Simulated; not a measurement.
The numbers below are computed, except where a source is named.
Species: Bk4+. Configuration: [Hg] 5f8 6p5 (not the ground configuration). Level of theory: scalar-relativistic Kohn-Sham, r2SCAN, spin-polarised, spherical densities, finite nucleus; open shells are filled with parallel spins first (spin-orbit coupling, left out, can overturn this in heavy ions); meta-GGA in the generalised Kohn-Sham scheme; Fermi nuclear charge, rms radius 5.82 fm (estimated from 0.836 A^(1/3) + 0.57 fm) (a radial shooting solver on a logarithmic mesh with Libxc functionals).

Radial electron density D(r) = 4 pi r^2 rho(r):

r (bohr)  D(r) (e/bohr)   spin D(r)
0.001667          53.03   -0.000135
0.001925          61.78   -0.000139
0.002224          71.39   -0.000132
0.002568          81.74   -0.000107
0.00299           93.21  -0.0000484
0.003453          104.2   0.0000553
0.003987          114.9    0.000231
0.004605          124.7    0.000512
0.005361          133.4    0.000978
0.006191          139.3     0.00165
0.00715           142.4     0.00262
0.008258          142.4     0.00401
0.009537          139.5     0.00591
0.0111            134.2     0.00860
0.01282           128.7      0.0119
0.01481           124.9      0.0157
0.0171            125.1      0.0200
0.01991           131.7      0.0244
0.02299           144.4      0.0275
0.02655           161.6      0.0282
0.03067           179.0      0.0256
0.03541           191.2      0.0188
0.04123           193.1     0.00845
0.04761           183.8   -0.000253
0.05499           168.4   -0.000152
0.06351           155.7      0.0196
0.07393           154.8      0.0756
0.08538           167.2       0.173
0.09861           183.2       0.323
0.1139            188.1       0.531
0.1315            173.6       0.805
0.1531            144.2        1.15
0.1768            122.3        1.50
0.2042            120.0        1.73
0.2358            132.3        1.69
0.2745            139.1        1.24
0.3171            124.5       0.563
0.3662            94.31      0.0383
0.4229            65.68       0.108
0.4884            50.60       0.996
0.5686            47.06        2.68
0.6566            45.43        4.44
0.7583            39.67        5.78
0.8758            31.14        6.43
1.02              22.97        6.37
1.177             17.40        5.68
1.36              13.20        4.53
1.57              9.411        3.17
1.814             5.940        1.91
2.111             3.057       0.920
2.438             1.333       0.377
2.816            0.4656       0.123
3.252            0.1271      0.0316
3.786           0.02396     0.00560
4.373          0.003610    0.000802
5.05          0.0003903   0.0000825

D(r) has 4 maxima, at r = 0.00768, 0.0393, 0.110, 0.268 bohr, and minima at 0.0159, 0.0693, 0.193 bohr, inside which lie 1.83, 10.80, 30.23 electrons.

Time and hardware: the run behind this took 0.35 s on one thread (processor not recorded).
